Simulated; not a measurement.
Kinetic energies: the exact non-interacting value of the Kohn-Sham orbitals and orbital-free approximations, as 100 (|E| - |E exact|)/|E exact|, negative where the magnitude is too small. Species: Ar [Ar]; Lu3+ [Xe] 4f14. Method: non-relativistic Kohn-Sham, PBE, spin-polarised, spherical densities, point nucleus; computed with a radial shooting solver on a logarithmic mesh with Libxc functionals. Every spin shell is full or empty, so the densities are truly spherical. Functionals are evaluated on that one density, not self-consistently.

| functional | Ar | Lu3+ |
|---|---|---|
| exact (hartree) | 526.733 | 13850.4 |
| Thomas-Fermi | -7.05 | -4.86 |
| TF + vW | +51.39 | +32.05 |
| TF + vW/9 | -0.56 | -0.76 |
| APBEK | +0.29 | -0.01 |
| Perdew 92 | -0.54 | -0.75 |
| Thakkar | -0.09 | -0.80 |
| Pearson | -1.42 | -0.93 |
| LKT | +29.12 | +16.62 |
| PG1 | +23.47 | +12.96 |
| DePristo-Kress | +0.09 | -0.25 |
| Ernzerhof | +0.01 | -0.53 |

Of two timed runs behind this, the shorter took 0.2 s of wall time and the longer 0.41 s, on one thread (processor not recorded).
